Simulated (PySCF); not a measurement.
## Diatomic cations of Cd with the halogens

CCSD(T) with double-zeta basis sets in PySCF, for the lowest determinant that a PBE0 search found; no spin–orbit coupling. De refers to high-spin ground-configuration atoms (the charge goes to the atom of lower measured ionisation energy or higher electron affinity, which is not always the lowest computed limit).

| M | basis | reference, frozen orbitals | charged atom | state (unpaired electrons) | Re (Å) | ωe (cm⁻¹) | De (eV) |
| --- | --- | --- | --- | --- | --- | --- | --- |
| F | cc-pVDZ-PP/cc-pVDZ | RHF, 1 | Cd+ | singlet (closed shell) | 1.912 | 616 | 2.00 |
| I | def2-SVP | RHF, 4 | Cd+ | singlet (closed shell) | 2.588 | 214 | 1.73 |
| At | def2-SVP | RHF, 4 | Cd+ | singlet (closed shell) | 2.678 | 183 | n/a |

The shortest bond is that of CdF⁺ (1.912 Å), the longest that of CdAt⁺ (2.678 Å).

The rows differ in basis set, which adds steps of its own.

Down a group the atoms grow and get heavier, so bonds lengthen and wavenumbers fall; this series shows no clear exception.

Correlated steps freeze the inner cores (1 to 4 orbitals); shallow outer-core shells are correlated. Correlated levels converge slowly with the basis: in double zeta they bind strong bonds too weakly, by up to about 1 eV, and carry superposition errors of some tenths. These are scalar-relativistic numbers at best; spin–orbit coupling would shift them, the dissociation energy most. For an ion De counts to the pair picked by the measured ionisation energies or electron affinities, which need not be the lowest pair at this level. Where the molecule has an RHF reference, its open-shell atoms are computed with UHF. The CCSD T1 diagnostic is raised in CdF⁺, a sign that a single reference may not be enough there.
